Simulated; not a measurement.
A set of 12 reactions (ligand exchange), with CCSD(T)/CBS values in kJ/mol:

```json
{"reaction": "`COB(F)Cl` + CH₃OH → `COB(Cl)OC` + H–F", "ΔE": "2.6"}
{"reaction": "`[SiH3]N[SiH](Cl)Cl` + `[NH2][GeH2][Cl]` → `[Cl][GeH2][NH][SiH](Cl)Cl` + `N[SiH3]`", "ΔE": "4.7"}
{"reaction": "`O=C=[N][SnH3]` + H–F → `[F][SnH3]` + `N=C=O`", "ΔE": "-1.6"}
{"reaction": "`[OH][Ga]([Br])[O][SiH3]` + CH₃OH → `C[O][Ga]([OH])[Br]` + `O[SiH3]`", "ΔE": "16.9"}
{"reaction": "`C/N=C/N[SiH3]` + `OC1[SiH2]S1` → `[SiH3]OC1[SiH2]S1` + `C/N=C\\N`", "ΔE": "-16.9"}
{"reaction": "`F[Si](F)(Cl)S[SiH2]Cl` + `C[SiH](N)Cl` → `C[SiH](Cl)N[SiH2]Cl` + `F[Si](F)(S)Cl`", "ΔE": "-6.2"}
{"reaction": "`C=N[SiH](N)[SiH3]` + HCl → `C=N[SiH]([SiH3])Cl` + NH₃", "ΔE": "-58.0"}
{"reaction": "`[OH][Ga]([Br])[O][SiH3]` + HCl → `[OH][Ga]([Cl])[O][SiH3]` + HBr", "ΔE": "12.8"}
{"reaction": "`CCBC(=O)O` + CH₃NH₂ → `CCBNC` + `O=CO`", "ΔE": "-141.5"}
{"reaction": "`O=C[SiH](O)Cl` + CH₃OH → `CO[SiH](O)C=O` + HCl", "ΔE": "-6.3"}
{"reaction": "`CB(F)[SiH2]F` + `CCO` → `CCOB(C)F` + `F[SiH3]`", "ΔE": "-183.1"}
{"reaction": "`[NH2][Zr]([OH])([Cl])[Cl]` + HCl → `[OH][Zr]([Cl])([Cl])[Cl]` + NH₃", "ΔE": "-92.2"}
```

Program: an electronic-structure code. Geometries: PBE0-D4/def2-TZVP. ΔE: electronic, gas phase. CCSD(T)/CBS is the MP2 limit (def2-TZVPP, def2-QZVPP) plus CCSD(T) − MP2 in def2-TZVPP, frozen cores. This one scheme is used for every species. Double bonds are as drawn, so ΔE can hold a change between cis and trans. Functionals use def2-TZVPP. B3LYP here is the variant with VWN-RPA as its local correlation; programs differ in this. def2 core potentials past Kr. For Br, Ga, Ge, Sn, Zr outer-core shells are correlated without core-valence functions, which leaves a few kJ/mol of doubt a bond. Scalar relativity is left out up to krypton. One conformer a species, not always the lowest.

(1) Give the mean, mean absolute and largest difference (level minus CCSD(T)/CBS, kJ/mol) for: PBE0-D4, B3LYP-D4, ωB97M-V, B2PLYP, r2SCAN, PBE0, HF/def2-TZVPP, SCS-MP2/def2-TZVPP, CCSD/def2-TZVPP, HF/def2-QZVPP, MP2/def2-QZVPP, SCS-MP2/def2-QZVPP, HF/CBS(def2), MP2/CBS(def2). (Best estimate.)

The largest T1 diagnostic in the set is 0.018, for `N=C=O` (customary mark 0.02).

CCSD(T)/CBS is a level of theory with its own doubt, and the functionals carry their triple-zeta basis error, so these figures describe this set and don't rank the functionals.

## Answers

(1) The program gave:
```
             level  mean  mean absolute  largest
           PBE0-D4   2.2            4.1     10.9
          B3LYP-D4  -0.5            2.4    -12.7
           ωB97M-V  -0.3            2.2     -9.8
            B2PLYP  -0.7            2.8     -9.7
            r2SCAN  -0.1            4.8    -17.3
              PBE0   2.6            5.3     11.6
     HF/def2-TZVPP  -0.9            6.4     16.2
SCS-MP2/def2-TZVPP  -0.8            2.8     -8.6
   CCSD/def2-TZVPP   0.2            3.2     -6.3
     HF/def2-QZVPP  -1.3            7.0     16.3
    MP2/def2-QZVPP  -0.9            2.7     -7.3
SCS-MP2/def2-QZVPP  -0.9            1.6     -7.0
      HF/CBS(def2)  -1.4            7.1     16.3
     MP2/CBS(def2)  -0.7            3.1     -5.8
```

Wall-clock times of runs on species here (2 to 15 atoms): PBE0-D4/def2-TZVPP single point (40 runs), 0.15 to 11 s each on 2 to 4 threads, plus one NVIDIA H100 GPU for 4 of the runs; B97M-V/def2-TZVPP single point (27 runs), 0.45 to 21 s each on 2 to 4 threads; wB97M-V/def2-TZVPP single point (40 runs), 0.55 to 27 s each on 2 to 4 threads, plus one NVIDIA H100 GPU for 4 of the runs; MP2/def2-QZVPP single point (31 runs), 3.6 to 49 s each on 2 to 4 threads, plus one NVIDIA H100 GPU for 8 of the runs; CCSD(T)/def2-TZVPP single point (40 runs), 0.25 s to 14 min each on 2 to 4 threads, plus one NVIDIA H100 GPU for 9 of the runs; PBE0-D4/def2-TZVP vibrational analysis (27 runs), 1.2 s to 9.2 min each on 2 to 4 threads, plus one NVIDIA H100 GPU for 4 of the runs. They ran on various AMD EPYC, Arm Neoverse and Intel Xeon processors (where recorded). Some hosts and some GPUs were shared, and the program was a development build.
